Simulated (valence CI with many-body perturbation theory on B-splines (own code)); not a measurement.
**Fl CI: E2, M1, M2 decay**

Calculated by configuration interaction combined with many-body perturbation theory (CI+MBPT): four valence electrons over a frozen Dirac-Fock core [Ne], a basis of 11 s, 11 p, 9 d, 7 f, 5 g, 2 h, 1 i functions for each j, with the one-electron correlation potential Σ1 (screened to all orders), the two-electron term Σ2, the three-electron term Σ3, Breit, model QED; selected single and double excitations, second order for the rest (own B-spline code, finite nucleus).

No measured spectrum was set against this ion. As an estimate, large intervals hold to a few tenths of a per cent, small ones and those within an open d or f shell to about a per cent. The start configuration was taken from a lighter ion of the sequence.

Lines 1 to 36 of 36 in falling wavelength, among levels below 66625 × 10³ cm⁻¹, chosen from the decays that carry over 1 % of a level's rate. Wavelengths and rates use the calculated energies. Electric multipoles are in the length gauge, E1 and E2 with the static RPA response of the core. Weak lines are less certain than strong ones. Lines between different terms over intervals too small for the method are left out, as are lines whose strength nearly cancels. The highest levels of a list are the least certain.

Levels are named by their leading jj configuration (3d3/2^4 stands for four electrons in 3d with j = 3/2), which in mixed levels can hold well under half, so a name can repeat and another be missing. Letters in brackets count levels of one name in rising energy.

| λ vac (nm) | Upper | Lower | Type | A (s⁻¹) | Branch % |
| --- | --- | --- | --- | --- | --- |
| 2.120 | (3s 3p1/2 3p3/2 3d5/2) J=5 | (3s 3p1/2 3p3/2 3d3/2) J=4 | M1 | 1.16e+09 | 1.5 |
| 0.3827 | (3s 3p1/2 3p3/2 3d5/2) J=4 [a] | (3s 3p1/2^2 3d5/2) J=3 | M1 | 1.48e+11 | 11.5 |
| 0.3799 | (3s 3p1/2 3p3/2 3d5/2) J=3 [a] | (3s 3p1/2^2 3d5/2) J=2 | M1 | 6.36e+10 | 1.0 |
| 0.3796 | (3s 3p1/2 3p3/2 3d3/2) J=3 [a] | (3s 3p1/2^2 3d3/2) J=2 | M1 | 7.70e+10 | 1.2 |
| 0.3795 | (3s 3p1/2 3p3/2 3d3/2) J=0 | (3s 3p1/2^2 3d3/2) J=1 | M1 | 1.52e+11 | 7.8 |
| 0.3791 | (3s 3p1/2 3p3/2 3d3/2) J=1 [a] | (3s 3p1/2^2 3d3/2) J=1 | M1 | 1.43e+11 | 2.6 |
| 0.3783 | (3s 3p1/2 3p3/2 3d5/2) J=5 | (3s 3p1/2^2 3d5/2) J=3 | E2 | 2.83e+10 | 36.3 |
| 0.3770 | (3s 3p1/2 3p3/2 3d5/2) J=1 [a] | (3s 3p1/2^2 3d5/2) J=2 | M1 | 1.35e+11 | 1.9 |
| 0.3766 | (3s 3p1/2 3p3/2 3d5/2) J=3 [a] | (3s 3p1/2^2 3d5/2) J=3 | M1 | 9.91e+10 | 1.6 |
| 0.3761 | (3s 3p1/2 3p3/2 3d3/2) J=4 | (3s 3p1/2^2 3d3/2) J=2 | E2 | 3.12e+10 | 7.5 |
| 0.3761 | (3s^2 3p3/2 3d5/2) J=4 | (3s^2 3p1/2 3d5/2) J=3 | M1 | 1.39e+11 | 44.5 |
| 0.3761 | (3s^2 3p3/2 3d5/2) J=4 | (3s^2 3p1/2 3d5/2) J=3 | E2 | 1.18e+10 | 3.8 |
| 0.3755 | (3s^2 3p3/2 3d5/2) J=4 | (3s^2 3p1/2 3d5/2) J=2 | E2 | 2.23e+10 | 7.1 |
| 0.3747 | (3s^2 3p1/2 3p3/2) J=1 | (3s^2 3p1/2^2) J=0 | M1 | 1.84e+11 | 100.0 |
| 0.3733 | (3s^2 3p1/2 3p3/2) J=2 | (3s^2 3p1/2^2) J=0 | E2 | 2.90e+10 | 100.0 |
| 0.3733 | (3s^2 3p3/2 3d5/2) J=2 | (3s^2 3p1/2 3d5/2) J=2 | M1 | 1.08e+11 | 3.4 |
| 0.3725 | (3s^2 3p3/2^2) J=2 | (3s^2 3p1/2 3p3/2) J=2 | M1 | 1.39e+11 | 18.2 |
| 0.3725 | (3s^2 3p3/2^2) J=2 | (3s^2 3p1/2 3p3/2) J=2 | E2 | 5.10e+10 | 6.7 |
| 0.3711 | (3s^2 3p3/2^2) J=2 | (3s^2 3p1/2 3p3/2) J=1 | M1 | 1.39e+11 | 18.2 |
| 0.3711 | (3s^2 3p3/2^2) J=2 | (3s^2 3p1/2 3p3/2) J=1 | E2 | 2.20e+10 | 2.9 |
| 0.3704 | (3s^2 3p3/2 3d5/2) J=3 | (3s^2 3p1/2 3d5/2) J=3 | M1 | 7.68e+10 | 1.1 |
| 0.3686 | (3s^2 3p3/2^2) J=0 | (3s^2 3p1/2 3p3/2) J=2 | E2 | 7.53e+10 | 11.8 |
| 0.3676 | (3s^2 3p3/2 3d5/2) J=1 | (3s^2 3p1/2 3d5/2) J=2 | M1 | 1.41e+11 | 2.7 |
| 0.3672 | (3s^2 3p3/2^2) J=0 | (3s^2 3p1/2 3p3/2) J=1 | M1 | 2.86e+11 | 44.9 |
| 0.3438 | (3s 3p1/2 3p3/2 3d5/2) J=5 | (3s^2 3p1/2 3d5/2) J=3 | M2 | 1.29e+09 | 1.7 |
| 0.3405 | (3s 3p1/2^2 3p3/2) J=2 | (3s^2 3p1/2^2) J=0 | M2 | 1.33e+09 | 1.7 |
| 0.3083 | (3s 3p1/2 3p3/2 3d3/2) J=4 | (3s^2 3p1/2 3p3/2) J=2 | E2 | 5.63e+10 | 13.5 |
| 0.3063 | (3s 3p1/2^2 3d3/2) J=2 | (3s^2 3p1/2^2) J=0 | E2 | 7.00e+10 | 33.4 |
| 0.3056 | (3p1/2^2 3d3/2^2) J=2 | (3s 3p1/2^2 3d3/2) J=2 | E2 | 1.33e+11 | 10.0 |
| 0.3046 | (3p1/2^2 3d3/2^2) J=2 | (3s 3p1/2^2 3d3/2) J=1 | E2 | 6.04e+10 | 4.6 |
| 0.3021 | (3p1/2^2 3d3/2^2) J=0 | (3s 3p1/2^2 3d3/2) J=2 | E2 | 2.02e+11 | 23.8 |
| 0.2675 | (3s 3p1/2 3p3/2 3d5/2) J=3 [a] | (3s^2 3p1/2 3p3/2) J=1 | E2 | 8.59e+10 | 1.4 |
| 0.2667 | (3s 3p1/2 3p3/2 3d5/2) J=4 [b] | (3s^2 3p1/2 3p3/2) J=2 | E2 | 1.70e+11 | 1.1 |
| 0.2661 | (3s 3p1/2 3p3/2 3d5/2) J=1 [a] | (3s^2 3p1/2 3p3/2) J=1 | E2 | 1.83e+11 | 2.6 |
| 0.2650 | (3s 3p1/2^2 3d5/2) J=2 | (3s^2 3p1/2^2) J=0 | E2 | 2.44e+11 | 6.3 |
| 0.2639 | (3s 3p1/2 3p3/2 3d5/2) J=0 | (3s^2 3p1/2 3p3/2) J=2 | E2 | 2.40e+11 | 2.1 |

Timing: the calculation behind this took 3.3 min of wall time on one thread of Arm Neoverse V2. The host was shared, so the time is rough.
